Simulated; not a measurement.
Species: Rh21+. Configuration: [Ar] 3d6 (the NIST ground configuration). Method: scalar-relativistic Kohn-Sham, LB94 model potential, spin-polarised, spherical densities, finite nucleus; open shells are filled with parallel spins first (spin-orbit coupling, left out, can overturn this in heavy ions); Fermi nuclear charge, rms radius 4.4945 fm; computed with a radial shooting solver on a logarithmic mesh with Libxc functionals.

X-ray form factor f0, the Fourier transform of the density (f0(0) = 24):

sin(theta)/lambda (1/angstrom)  f0 (electrons)
0.05                                    23.959
0.1                                     23.837
0.15                                    23.636
0.2                                     23.359
0.25                                    23.009
0.3                                     22.592
0.4                                     21.580
0.5                                     20.376
0.6                                     19.041
0.8                                     16.212
1                                       13.505
1.25                                    10.685
1.5                                      8.635
2                                        6.356

The calculation behind this took 0.09 s of wall time on one thread (processor not recorded).
